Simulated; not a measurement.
Mc I, configuration [Rn] 5f14 6d10 7s2 7p3 (a chosen configuration; the ground configuration is not known). Calculated with a radial shooting solver on a logarithmic mesh with Libxc functionals: scalar-relativistic Kohn-Sham, SCAN, spin-polarised, spherical densities, finite nucleus; open shells are filled with parallel spins first (spin-orbit coupling, left out, can overturn this in heavy ions); meta-GGA in the generalised Kohn-Sham scheme; Fermi nuclear charge, rms radius 6.1 fm (estimated from 0.836 A^(1/3) + 0.57 fm).

Unscreened Slater integrals over Kohn-Sham orbitals (cm^-1). They are taken over the spin-up orbitals.

integral,value
"F0(7p,7p)",62300
"F2(7p,7p)",33762
"F0(7p,7s)",72336
"G1(7p,7s)",35289
"F0(7p,6d)",76759
"F2(7p,6d)",25063
"G1(7p,6d)",10855
"G3(7p,6d)",8620.2
"F0(7p,6p)",79046
"F2(7p,6p)",17604
"G0(7p,6p)",2490.0
"G2(7p,6p)",3489.9
"F0(7s,7s)",93410
"F0(7s,6d)",106600
"G2(7s,6d)",34928
"F0(7s,6p)",113540
"G1(7s,6p)",13317
"F0(6d,6d)",133990
"F2(6d,6d)",71695
"F4(6d,6d)",48365
"F0(6d,6p)",151990
"F2(6d,6p)",76249
"G1(6d,6p)",86577
"G3(6d,6p)",54904
"F0(6p,6p)",182680
"F2(6p,6p)",100620

Derived for the open shells (J is the average intra-shell exchange parameter used in DFT+U). 7p: J = F2/5 = 6752 cm^-1.

Cost: the run behind this took 0.78 s of wall time on one thread (processor not recorded).
